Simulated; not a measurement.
Input:
A basis named .json is the Basis Set Exchange file of that set.

Input:
```yaml
crystal:
  periodic: [false, false, false]
  atoms:
    - {symbol: N, position_ang: [-0.99925183, -0.58404635, 0.01476071]}
    - {symbol: N, position_ang: [0.98020722, -0.61545350, 0.01558941]}
    - {symbol: O, position_ang: [-1.20182693, 0.54398221, -0.01378481]}
    - {symbol: O, position_ang: [1.21849096, 0.50558016, -0.01277155]}
basis:
  gaussian:
    orbitals: aug-cc-pVTZ
    fitting: {mean_field: def2-universal-jkfit, correlation: aug-cc-pVTZ-RIFIT.json}
total_charge: -1
magnetization: {spin_polarized: true, initial_magnetization: 1}
correlation: {method: mp2, electrons: outside_noble_gas}
```

Problem. Which total energy does the run end on?

Solution. -259.40455 Eh (RI-MP2/aug-cc-pVTZ). The basis has 184 functions.

This state (charge -1, doublet) is run at the relaxed geometry of the species with charge 0 and multiplicity 1.

The determinant is spin-contaminated: <S^2> is 1.79 against 0.75 for a pure state.
